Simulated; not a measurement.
Nudged elastic band run: Si₁₆H₇F

Input file:

```yaml
crystal:
  lattice:
    - [7.67918, 0.0, 0.0]
    - [3.83959, 6.650365, 0.0]
    - [0.0, 0.0, 17.868765]
  atoms:
    - { symbol: H, position: [0.1666667, 0.1666667, 0.0559636] }
    - { symbol: H, position: [0.6666667, 0.1666667, 0.0559636] }
    - { symbol: H, position: [0.1666667, 0.6666667, 0.0559636] }
    - { symbol: H, position: [0.6666667, 0.6666667, 0.0559636] }
    - { symbol: Si, position: [0.1666667, 0.1666667, 0.1399089] }
    - { symbol: Si, position: [0.6666667, 0.1666667, 0.1399089] }
    - { symbol: Si, position: [0.1666667, 0.6666667, 0.1399089] }
    - { symbol: Si, position: [0.6666667, 0.6666667, 0.1399089] }
    - { symbol: Si, position: [-0.16562943, 0.33214419, 0.18284169] }
    - { symbol: Si, position: [0.33377515, 0.33356815, 0.18320313] }
    - { symbol: Si, position: [-0.16662622, 0.83313796, 0.18051159] }
    - { symbol: Si, position: [0.33141, 0.83467686, 0.18321977] }
    - { symbol: Si, position: [-0.17707777, 0.35100765, 0.31603392] }
    - { symbol: Si, position: [0.34447838, 0.34066644, 0.31413122] }
    - { symbol: Si, position: [-0.16298386, 0.83277436, 0.31172553] }
    - { symbol: Si, position: [0.35886442, 0.81558456, 0.31667915] }
    - { symbol: Si, position: [0.01318984, 0.00496163, 0.32541462] }
    - { symbol: Si, position: [0.50453663, 0.00716295, 0.35612094] }
    - { symbol: Si, position: [0.01070458, 0.50017636, 0.35590005] }
    - { symbol: Si, position: [0.50420414, 0.49632289, 0.37468721] }
    - { symbol: H, position: [0.51324244, -0.00119807, 0.439902] }
    - { symbol: H, position: [0.00099297, 0.50933815, 0.43972521] }
    - { symbol: H, position: [0.51525738, 0.60420541, 0.49024163] }
    - { symbol: F, position: [0.51576197, 0.67875662, 0.5334] }
basis:
  ecutwfc: 420.0
kpoints:
  mp_grid: { grid: [2, 2, 1] }
hamiltonian:
  xc: pbe
  dispersion: d3bj
  pseudopotentials: { kind: paw, paw: { folder: soft_1 } }
scf:
  occupations: { method: gaussian, width: 0.02 }
  lower_state_search: "off"
neb:
  images: 5
  f_tol: 0.03
  initial_path: linear
  max_iterations: 26
  constraints: [{ sites: [0, 1, 2, 3, 4, 5, 6, 7] }]
  final_atoms:
    - { symbol: H, position: [0.16666666, 0.16666666, 0.05596358] }
    - { symbol: H, position: [0.66666664, 0.16666666, 0.05596358] }
    - { symbol: H, position: [0.16666666, 0.66666663, 0.05596358] }
    - { symbol: H, position: [0.66666664, 0.66666663, 0.05596358] }
    - { symbol: Si, position: [0.16666666, 0.16666666, 0.13990894] }
    - { symbol: Si, position: [0.66666664, 0.16666666, 0.13990894] }
    - { symbol: Si, position: [0.16666666, 0.66666663, 0.13990894] }
    - { symbol: Si, position: [0.66666664, 0.66666663, 0.13990894] }
    - { symbol: Si, position: [-0.16656633, 0.3331334, 0.18218047] }
    - { symbol: Si, position: [0.3333344, 0.33332974, 0.18259652] }
    - { symbol: Si, position: [-0.16656316, 0.83343825, 0.18219304] }
    - { symbol: Si, position: [0.33312712, 0.83343743, 0.18218975] }
    - { symbol: Si, position: [-0.16736449, 0.33472893, 0.31334543] }
    - { symbol: Si, position: [0.33334119, 0.33330425, 0.31383959] }
    - { symbol: Si, position: [-0.16731059, 0.8326793, 0.31336872] }
    - { symbol: Si, position: [0.3346641, 0.83266252, 0.31336262] }
    - { symbol: Si, position: [-1.691e-05, 7.907e-05, 0.35439108] }
    - { symbol: Si, position: [0.49995951, 9.054e-05, 0.35634661] }
    - { symbol: Si, position: [0.00013511, 0.49994114, 0.35634497] }
    - { symbol: Si, position: [0.49992074, 0.49992771, 0.35634438] }
    - { symbol: H, position: [0.50109394, -0.00220383, 0.44034848] }
    - { symbol: H, position: [-0.00213258, 0.50102368, 0.44034719] }
    - { symbol: H, position: [0.50108798, 0.50101438, 0.44034689] }
    - { symbol: F, position: [0.99996234, 0.00015163, 0.44609566] }
  order_check: true
```

Run as:

```bash
$ dft run input.yaml --threads 1 --pin off --max-ram 3072MiB --backend cpu --events-out ev --progress --plain --runs-dir out
```

Output, in part (warnings, iteration lines):

```
NEB end point (image 0): max|allowed force component| = 2.128e-2 eV/Å (the criterion of neb.relax_end_points is 1.000e-2)
WARN: dispersion: an atom stands within reach of a switch of its C6 between two reference coordination numbers of its element: through that C6 alone, e_disp changes by 0.025 eV or more while the distances to its neighbours run over a stretch of 0.05 Å that contains this geometry (sites counted from …
NEB iter   1: max|band force component| = 4.468e0 eV/Å  barrier→ = 1.7436 eV  barrier← = 4.5782 eV  Δτ_max = 0.2000 Å  (82 SCF iters)
NEB iter   2: max|band force component| = 2.505e0 eV/Å  barrier→ = 1.1037 eV  barrier← = 3.9383 eV  Δτ_max = 0.2000 Å  (46 SCF iters)
NEB iter   3: max|band force component| = 2.014e0 eV/Å  barrier→ = 1.0391 eV  barrier← = 3.8737 eV  Δτ_max = 0.1006 Å  (44 SCF iters)
NEB iter   4: max|band force component| = 1.108e0 eV/Å  barrier→ = 0.9562 eV  barrier← = 3.7909 eV  Δτ_max = 0.1007 Å  (40 SCF iters)
NEB iter   5: max|band force component| = 5.125e-1 eV/Å  barrier→ = 0.8622 eV  barrier← = 3.6968 eV  Δτ_max = 0.2000 Å  (40 SCF iters)
NEB iter   6: max|band force component| = 4.349e0 eV/Å  barrier→ = 0.7797 eV  barrier← = 3.6143 eV  Δτ_max = 0.1019 Å  (42 SCF iters)
NEB iter   7: max|band force component| = 1.048e0 eV/Å  barrier→ = 0.6803 eV  barrier← = 3.5149 eV  Δτ_max = 0.2000 Å  (41 SCF iters)
NEB iter   8: max|band force component| = 1.824e0 eV/Å  barrier→ = 0.4124 eV  barrier← = 3.2470 eV  Δτ_max = 0.1022 Å  (43 SCF iters)
[... lines left out ...]
NEB iter  26: max|band force component| = 2.064e0 eV/Å  barrier→ = 0.0614 eV  barrier← = 2.8961 eV  CI = image 2  Δτ_max = 0.1005 Å  (44 SCF iters)
Error: NEB band did not converge after 26 iterations: max|band force component| = 2.06e0 eV/Å (threshold 3.0e-2); raise `neb.max_iterations` in a new run, which can start from the last band evaluated (`neb.initial_path`, with `crystal.atoms` and `neb.final_atoms` set to its first and last images), …
```

It did not converge within its limit. The band didn't meet its force threshold, so its energies are provisional: the largest band force was still 2.06 eV/Å, and over the last iterations the top moved between 0.00 and 0.06 eV. Neighbouring images lie up to 2.3 Å apart, so the band is torn or far too coarse. Limits of this set-up: coarse k mesh, thin slab, slab without dipole correction.

Final band (atoms are numbered from 1 in the order of the input):

```csv
image,path coordinate (Å),energy (eV),H23–F24 (Å),Si17–F24 (Å),Si20–H23 (Å)
0,0.00,0.000,0.96,5.03,2.24
1,2.10,-0.001,0.96,4.53,2.25
2,4.42,0.061,1.05,3.12,2.15
3,6.69,-1.007,2.37,3.13,1.52
4,8.95,-1.838,3.10,3.44,1.50
5,11.16,-1.747,3.65,1.67,1.51
6,13.37,-2.835,3.84,1.64,1.50
```

The run took 25 min on 1 thread of Arm Neoverse V2, on a shared host, peak memory 1.4 GiB.
